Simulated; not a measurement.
Species: neutral polonium. Configuration: [Xe] 4f14 5d9 6s2 6p4 5f1 (not the ground configuration). Method: non-relativistic Kohn-Sham, PBE, spin-polarised, spherical densities, point nucleus; open shells are filled with parallel spins first (spin-orbit coupling, left out, can overturn this in heavy ions); relativity is left out, which matters for an element this heavy; computed with a radial shooting solver on a logarithmic mesh with Libxc functionals. Some entries of the table are withheld. Estimate them.

orbital,occ.,eigenvalue (Ry),<r> (bohr),r(max) (bohr)
1s up,1,-6107.006,0.01801,0.01196
1s down,1,-6107.003,0.01801,0.01196
2s up,1,-1036.109,0.07568,0.06488
2s down,1,-1036.097,0.07568,0.06488
2p up,3,-998.8052,0.06389,0.05027
2p down,3,-998.7948,0.06389,0.05027
3s up,1,-250.6992,0.1899,0.1765
3s down,1,-250.6930,0.1899,0.1765
3p up,3,-232.8490,0.1806,0.1657
3p down,3,-232.8424,0.1806,0.1657
3d up,5,-199.5308,0.1572,0.1298
3d down,5,-199.5216,0.1572,0.1298
4s up,1,-57.94190,0.4130,0.3901
4s down,1,-57.93124,0.4130,0.3901
4p up,3,-50.02061,0.4149,0.3881
4p down,3,-50.00904,0.4149,0.3881
4d up,5,-35.36393,0.4171,0.3781
4d down,5,-35.35026,0.4170,0.3781
4f up,7,-15.39372,0.4202,0.3303
4f down,7,-15.37809,0.4199,0.3303
5s up,1,-11.01908,0.8986,0.8369
5s down,1,-10.95152,0.8981,0.8366
5p up,3,-8.25409,0.9546,0.8748
5p down,3,-8.18452,0.9540,0.8744
5d up,5,-3.65449,1.135,0.9841
5d down,4,-3.57933,1.132,0.9836
6s up,1,(1),(2),1.956
6s down,1,(3),(4),1.947
6p up,3,-0.95687,2.557,2.230
6p down,1,-0.85193,2.594,2.232
5f up,1,-0.03456,16.20,15.74

Answer. 
(1) 6s up eigenvalue (Ry): -1.58109
(2) 6s up <r> (bohr): 2.188
(3) 6s down eigenvalue (Ry): -1.47294
(4) 6s down <r> (bohr): 2.193

The calculation behind this took 0.62 s of wall time on one thread (processor not recorded).
